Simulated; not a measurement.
Reactions of CH$_{7}$InOSSi, SMILES `[SiH3]O[CH](S)[InH2]`.

Calculated with an electronic-structure code (gas phase, PBE0-D4/def2-TZVP geometries, no zero-point term in ΔE). CCSD(T)/CBS is the MP2 limit (def2-TZVPP, def2-QZVPP) plus CCSD(T) − MP2 in def2-TZVPP, frozen cores. This one scheme is used for every species. Functionals use def2-TZVPP. B3LYP here is the variant with VWN-RPA as its local correlation; programs differ in this. def2 core potentials past Kr. For Ge, I, In, Se outer-core shells are correlated without core-valence functions, which leaves a few kJ/mol of doubt a bond. Scalar relativity is left out up to krypton. Each species was taken in one conformer, which may not be the lowest.

```
                                                                   reaction  B3LYP-D4 (kcal/mol)  r2SCAN-D4 (kcal/mol)  PBE-D4 (kcal/mol)  CCSD(T)/CBS(def2) (kcal/mol)
                   `[SiH3]O[CH](S)[InH2]` + H₂O → `OC(S)O[SiH3]` + `[InH3]`                  7.5                   7.3                8.8                          11.2
`[SiH3]O[CH](S)[InH2]` + `C[NH][GeH3]` → `C[N]([GeH3])[InH2]` + `[SiH3]OCS`                -10.6                  -9.9               -8.8                         -12.1
       `[SiH3]O[CH](S)[InH2]` + `O[SiH3]` → `[SiH3][O][InH2]` + `[SiH3]OCS`                -18.7                 -17.9              -15.4                         -18.4
                    `[SiH3]O[CH](S)[InH2]` + HI → `[InH2][I]` + `[SiH3]OCS`                -41.1                 -41.0              -38.4                         -41.3
           `[SiH3]O[CH](S)[InH2]` + `N=C=O` → `O=C=[N][InH2]` + `[SiH3]OCS`                -22.4                 -21.2              -18.5                         -22.7
            `[SiH3]O[CH](S)[InH2]` + `C[SeH]` → `C[Se][InH2]` + `[SiH3]OCS`                -31.4                 -31.0              -29.6                         -31.1
           `[SiH3]O[CH](S)[InH2]` + `N#CN` → `N#[C][InH2]` + `NC(S)O[SiH3]`                -14.5                 -13.8              -11.0                         -17.4
                          `[SiH3]O[CH](S)[InH2]` → `[CH3][In]([SH])[SiH2]O`                -62.5                 -63.9              -62.9                         -64.9
          `[SiH3]O[CH](S)[InH2]` + SiH₄ → `[SiH3]O[CH]([SiH3])[InH2]` + H₂S                 -4.8                  -4.8               -4.0                          -6.9
                `[SiH3]O[CH](S)[InH2]` + H₂Se → `[SeH][InH2]` + `[SiH3]OCS`                -32.9                 -32.7              -30.9                         -32.4
```

Largest T1 diagnostic: 0.018, for `N=C=O`.

Wall-clock times of runs on species here (2 to 14 atoms): PBE-D4/def2-TZVPP single point (24 runs), 0.2 to 37 s each on 2 to 4 threads, plus one NVIDIA H100 GPU for 4 of the runs; r2SCAN-D4/def2-TZVPP single point (24 runs), 0.45 to 47 s each on 2 to 4 threads, plus one NVIDIA H100 GPU for 4 of the runs; CCSD(T)/def2-TZVPP single point (24 runs), 0.3 s to 6.1 min each on 2 to 4 threads, plus one NVIDIA H100 GPU for 4 of the runs; PBE0-D4/def2-TZVP vibrational analysis (21 runs), 0.8 s to 7.5 min each on 2 to 4 threads, plus one NVIDIA H100 GPU for 2 of the runs. They ran on various AMD EPYC, Arm Neoverse and Intel Xeon processors (where recorded). Some hosts and some GPUs were shared, so the times are rough. The program was a development build.
